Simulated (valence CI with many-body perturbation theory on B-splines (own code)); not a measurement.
Mc¹⁰¹⁺ in brief

Level of theory: configuration interaction combined with many-body perturbation theory (CI+MBPT): four valence electrons over a frozen Dirac-Fock core [Ne], a basis of 9 s, 9 p, 8 d, 6 f, 3 g, 1 h functions for each j, with the one-electron correlation potential Σ1 (screened to all orders), the two-electron term Σ2, the three-electron term Σ3, Breit, model QED; selected single and double excitations, second order for the rest, scaled by the run's own slope (own B-spline code, finite nucleus).

The last digits are not significant, and no measured levels were compared; by estimate large intervals hold to a few tenths of a per cent, small ones and those within an open d or f shell to about a per cent. The start configuration was taken from a lighter ion of the sequence.

Levels are named by their leading jj configuration (3d3/2^4 stands for four electrons in 3d with j = 3/2), which in mixed levels can hold well under half, so a name can repeat and another be missing.

Rates and lifetimes use the calculated energies. Strong lines usually hold to 10 to 20 %, long lifetimes can be off by a factor of two.

(1) What is the ground level?

(2) Name the longest-lived excited levels whose lifetime is computed, and their main decay.

(3) What are the static dipole polarisabilities of the lowest levels?

(4) Where does the other parity begin?

(5) How well does LS coupling describe the low levels?

Results:

(1) (3s^2 3p1/2^2) J=0, composition 67 % 3s2 3p2 3P + 33 % 3s2 3p2 1S.

(2) (3s^2 3p1/2 3d3/2) J=2 at 3869.8 eV lives 30.8 ps, mostly by E1 to (3s^2 3p1/2 3p3/2) J=2; (3s^2 3p1/2 3p3/2) J=2 at 3497.4 eV lives 28.3 ps, mostly by E2 to (3s^2 3p1/2^2) J=0.

(3) (3s^2 3p1/2^2) J=0 0.000116 bohr³, of which the core gives 5.50e-06.

(4) At (3s 3p1/2^2 3p3/2) J=2, 3818.2 eV.

(5) Among the lowest 20 levels the leading LS term, summed over configurations, holds 58 % on average. For single configurations the figures are 54 % in LS and 92 % in jj coupling. Terms mix most in the J = 2 level at 4884.4 eV, where the leading one holds 27 %.

Run time: the calculation behind this took 26 s of wall time on one thread of Arm Neoverse V2. The host was shared with other jobs, which can slow a run.
